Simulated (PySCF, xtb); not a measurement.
Al(H)2(Cl)(OMe2) (C₂H₈AlClO), SMILES COC.[Cl][AlH2] (of its parts, which are bonded in the computed structure), neutral, multiplicity 1.

Harmonic wavenumbers (cm⁻¹) from xtb with GFN2-xTB at its own minimum, in rising order: 78, 104, 154, 183, 223, 273, 281, 433, 446, 519, 525, 695, 802, 937, 1061, 1116, 1127, 1151, 1216, 1390, 1401, 1445, 1455, 1465, 1475, 1705, 1734, 2960, 2963, 2968, 2969, 3014, 3028.

### Question
What does PySCF with PBE-D3(BJ)/def2-SVP give at its own minimum? (Estimate from the structure and the level; the computed values follow.)

### Answer
44, 90, 146, 202, 213, 245, 305, 459, 480, 500, 511, 692, 758, 908, 1071, 1118, 1139, 1156, 1230, 1387, 1405, 1409, 1412, 1422, 1440, 1853, 1863, 2957, 2961, 3052, 3059, 3101, 3105. Paired by order, the mean absolute difference is 34 cm⁻¹ and the zero-point energies are 59.0 and 59.6 kcal/mol.
